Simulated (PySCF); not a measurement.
A PySCF script (with the pyscf-properties extension) for the NMR shieldings of SMILES C[C@H]([NH][GeH3])[GeH2][Cl], C2H10ClGe2N, on a GFN2-xTB geometry:

```python
import basis_set_exchange as bse
import numpy as np
from pyscf import gto, dft
from pyscf.prop import nmr

atoms = """
C    -1.393836    0.772844   -1.199396
C    -0.403329    0.444492   -0.089100
N     0.849756   -0.006251   -0.640615
Ge    2.418294    0.209458    0.222957
Ge   -1.232321   -0.898150    1.196143
Cl   -1.390434   -2.742211    0.187278
H    -2.314479    1.173648   -0.777226
H    -0.966386    1.508080   -1.878984
H    -1.632079   -0.124299   -1.770539
H    -0.191735    1.352093    0.485162
H     0.729978   -0.856785   -1.176422
H     2.615245   -0.627410    1.463400
H     2.449540    1.652335    0.612399
H     3.470129   -0.127234   -0.780032
H    -0.388217   -1.176688    2.434294
H    -2.627723   -0.544978    1.699270
"""
names = dict.fromkeys(["C", "N", "Ge", "Cl", "H"], "pcSseg-1")
basis = {el: gto.basis.parse(bse.get_basis(n, elements=[el], fmt="nwchem")) for el, n in names.items()}
mol = gto.M(atom=atoms, basis=basis, charge=0, verbose=0)
mf = dft.RKS(mol, xc="PBE0")
mf.grids.level = 2
mf.grids.alignment = dft.numint.BLKSIZE   # the property module wants whole blocks of grid points
mf.conv_tol = 1e-9
mf.kernel()

calc = nmr.RKS(mf)   # GIAO
C = mf.mo_coeff
Co = C[:, mf.mo_occ > 0]
resp = mf.gen_response(singlet=True, hermi=2)
def vind(x):   # induced exchange potential for any number of trial vectors
    d = np.einsum("pi,xij,qj->xpq", C, 2 * x.reshape(-1, C.shape[1], Co.shape[1]), Co, optimize=True)
    return np.einsum("xpq,pi,qj->xij", resp(d - d.transpose(0, 2, 1)), C, Co, optimize=True).ravel()
mo1, _ = nmr.rhf.solve_mo1(calc, with_cphf=vind)
sigma = calc.kernel(mo1)
for i, s in enumerate(sigma):   # ppm
    print("%2d %-2s %9.2f" % (i, mol.atom_pure_symbol(i), np.trace(s) / 3))
```

Q: What does it print?

A: 
```
 0 C     162.11
 1 C     131.79
 2 N     241.86
 3 Ge   1472.61
 4 Ge   1383.77
 5 Cl   1091.87
 6 H      30.37
 7 H      30.06
 8 H      30.07
 9 H      28.70
10 H      31.33
11 H      26.91
12 H      27.55
13 H      27.41
14 H      26.24
15 H      26.40
```

These numbers come from an equivalent density-fitted implementation of the same equations, which agrees with the script to about 0.01 ppm for H and up to a few tenths of a ppm for heavy atoms, so last digits may differ.

Relativistic effects, spin–orbit coupling among them, are left out; they matter for Ge and for the light atoms bonded to it.

Size and cost of the density-fitted run: 207 basis functions, 97 s wall time on 1 thread of an Arm Neoverse N1, shared host; peak memory 0.93 GiB.
